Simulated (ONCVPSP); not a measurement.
## Pu (Z = 94): one change to an ONCV potential, before and after

```
Element                 : plutonium (Pu)
Generator               : ONCVPSP 4.0.1
Type                    : optimised norm-conserving Vanderbilt (ONCV)
Functional              : PBE
Relativity              : scalar-relativistic
Frozen core             : [Xe] 4f14 5d10
Valence charge          : 16
Reference configuration : 5f6 6s2 6p6 7s1 7p1
Partial waves           : 6s+7s: rc 2.25 bohr, ncon 3, nbas 8, qcut 5.4 1/bohr, 2 projectors; 6p+7p: rc 2.35 bohr, ncon 3, nbas 7, qcut 4.6 1/bohr, 2 projectors; d scattering state at 0.1 Ha: rc 2.20 bohr, ncon 3, nbas 7, qcut 4.9 1/bohr, 2 projectors, debl 2 Ha; 5f: rc 1.10 bohr, ncon 4, nbas 9, qcut 9.2 1/bohr, 2 projectors, debl 1.8 Ha
Local potential         : polynomial inside 0.80 bohr (lpopt 5, dvloc0 0 Ha)
Core correction         : polynomial model core, fcfact 0.45
```

In the d channel the program set the typed energies aside and used 0.050, 2.050 Ha.

Change: p: ncon 4, nbas 8.

Cutoffs: the cutoffs (Ha) at which the residual kinetic energy of the hardest occupied pseudo-wave falls to 1 and 0.1 mHa per electron; they do not see the model core or the augmentation charge, which bear on the density cutoff. Errors are all-electron minus pseudo energies relative to the spin-unpolarised reference configuration.

How do hardness, ghosts and transferability respond?

The potential gets neither clearly harder nor softer (244 Ha and 290 Ha → 244 Ha and 290 Ha); both files keep a bound ghost (d, p, s); the errors of the 3 common tests hardly move; the range in which the p phases agree widens (upper end 1.5 → 3.7).

| quantity | base | changed |
| --- | --- | --- |
| cutoff, loose | 244 Ha | 244 Ha |
| cutoff, tight | 290 Ha | 290 Ha |
| loose cutoff by channel | s 10.0 Ha, p 5.2 Ha, f 244 Ha | s 10.0 Ha, p 7.1 Ha, f 244 Ha |
| bound ghosts | s, p, d | s, p, d |
| GHOST(+) flags under 300 eV | s at 17.4 eV | s at 17.4 eV |
| tests with a reliable result | 3 of 4 | 3 of 4 |
| error for 5f6 6s2 6p6 7s2 7p0, meV [ΔE -3.01 eV] | +1.7 | +1.7 |
| error for 5f6 6s2 6p6 7s1 7p0, meV [ΔE 3.32 eV] | -2.5 | -2.5 |
| error for 5f6 6s2 6p6 7s0 7p0, meV [ΔE 15.04 eV] | -10 | -10 |
| s: phases at 2.28 bohr within 0.05 rad from the reference energy up to (Ha; the scan ends near 5) | 0.5 | 0.5 |
| p: phases at 2.38 bohr within 0.05 rad from the reference energy up to (Ha; the scan ends near 5) | 1.5 | 3.7 |
| d: phases at 2.23 bohr within 0.05 rad from the reference energy up to (Ha; the scan ends near 5) | 3.7 | 3.7 |
| f: phases at 1.12 bohr within 0.05 rad from the reference energy up to (Ha; the scan ends near 5) | to the end of the scan | to the end of the scan |
| rms error of d²Exc/dni dnj with the model core, mHa | 0.99 | 0.98 |

 A true bound ghost makes a file unfit for plane-wave use even where its test errors are small: the radial tests pick states by their node count and pass the ghost by.

The phases are scanned on a grid, which can step over a narrow ghost, so a range of agreement may be shorter than given.

Run times: of two timed runs behind this, the shorter took 7.7 s of wall time and the longer 8.4 s, on one thread (processor not recorded).
